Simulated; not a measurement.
The curium ion Cm3.5+, 92.5 electrons, occupied as [Rn] 5f5 7p1.5 (fractional occupations, a model configuration). Method: scalar-relativistic Kohn-Sham, LDA (Slater exchange, Perdew-Wang correlation), spin-unpolarised, spherical densities, point nucleus; computed with a radial shooting solver on a logarithmic mesh with Libxc functionals.

Unscreened Slater integrals over Kohn-Sham orbitals (eV).

integral,value
"F0(7p,7p)",7.1469
"F2(7p,7p)",3.9827
"F0(7p,5f)",9.1167
"F2(7p,5f)",1.9698
"G2(7p,5f)",0.51980
"G4(7p,5f)",0.48078
"F0(7p,6p)",8.7603
"F2(7p,6p)",2.6829
"G0(7p,6p)",0.48347
"G2(7p,6p)",0.69660
"F0(7p,6s)",8.9711
"G1(7p,6s)",0.89262
"F0(5f,5f)",22.195
"F2(5f,5f)",11.201
"F4(5f,5f)",7.3665
"F6(5f,5f)",5.4265
"F0(5f,6p)",17.625
"F2(5f,6p)",7.8633
"G2(5f,6p)",4.9193
"G4(5f,6p)",3.7142
"F0(5f,6s)",20.014
"G3(5f,6s)",6.2156
"F0(6p,6p)",15.581
"F2(6p,6p)",8.5756
"F0(6p,6s)",16.876
"G1(6p,6s)",10.554
"F0(6s,6s)",18.757

Derived for the open shells (J is the average intra-shell exchange parameter used in DFT+U). 5f: F4/F2 = 0.658, F6/F2 = 0.484, J = (286 F2 + 195 F4 + 250 F6)/6435 = 0.9319 eV. 7p: J = F2/5 = 0.7965 eV.

Run time: the calculation behind this took 0.19 s of wall time on one thread (processor not recorded).
